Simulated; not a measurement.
Input file:

```yaml
crystal:
  periodic: [false, false, false]
  atoms:
    - { symbol: Sn, position_ang: [0.008118, 0.012518, -0.098779] }
    - { symbol: H, position_ang: [0.008063, 0.014226, 1.631292] }
    - { symbol: H, position_ang: [1.617044, 0.003449, -0.671852] }
    - { symbol: H, position_ang: [-0.803991, 1.401245, -0.672723] }
    - { symbol: H, position_ang: [-0.800743, -1.388077, -0.657103] }
    - { symbol: O, position_ang: [-0.012454, -0.020252, 3.849613] }
    - { symbol: H, position_ang: [-0.528636, -0.824207, 3.808451] }
magnetization:
  spin_polarized: true
  initial_magnetization: 1
basis:
  gaussian: { orbitals: def2-SVP }
hamiltonian:
  xc: hf
relax:
  f_tol: 0.03
  max_steps: 50
```

Command:

```bash
$ dft run input.yaml --threads 2 --pin off --max-ram 3072MiB --backend cpu --events-out ev --progress --plain --runs-dir out
```

Hardware: 2 threads of Arm Neoverse V1, on a shared host.

Roughly how long does this run take, and how much memory?

20 s, with a peak of 0.17 GiB, for 16 ionic steps.
